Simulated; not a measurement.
Values are calculated unless marked as measured or tabulated.
Correlation energies from several functionals, in hartree. Species: Ge2+ [Ar] 3d10 4s2; O6+ [He]; Rg [Rn] 5f14 6d10 7s1; No [Rn] 5f14 7s2. Level of theory: non-relativistic Kohn-Sham, exchange-only B88, spin-polarised, spherical densities, point nucleus (a radial shooting solver on a logarithmic mesh with Libxc functionals). Every spin shell is full or empty, so the densities are truly spherical. Functionals are evaluated on that one density, not self-consistently.

| functional | Ge2+ | O6+ | Rg | No |
|---|---|---|---|---|
| PW92 | -2.7669 | -0.18912 | -12.083 | -10.971 |
| PZ | -2.7634 | -0.18877 | -12.100 | -10.984 |
| Chachiyo | -2.7265 | -0.18635 | -11.964 | -10.860 |
| PBE | -1.4545 | -0.047434 | -7.3456 | -6.6117 |
| PBEsol | -1.6675 | -0.061244 | -8.1591 | -7.3593 |
| PW91 | -1.5827 | -0.059529 | -7.8450 | -7.0693 |
| TPSS | -1.4587 | -0.048405 | -7.3389 | -6.6091 |
| SCAN | -1.4704 | -0.043572 | -7.3992 | -6.6869 |
| B95 | -1.7607 | -0.069746 | -9.1854 | -8.2679 |

Timing: 4 timed runs behind this took 0.13 to 0.73 s of wall time each, on one thread (processor not recorded).
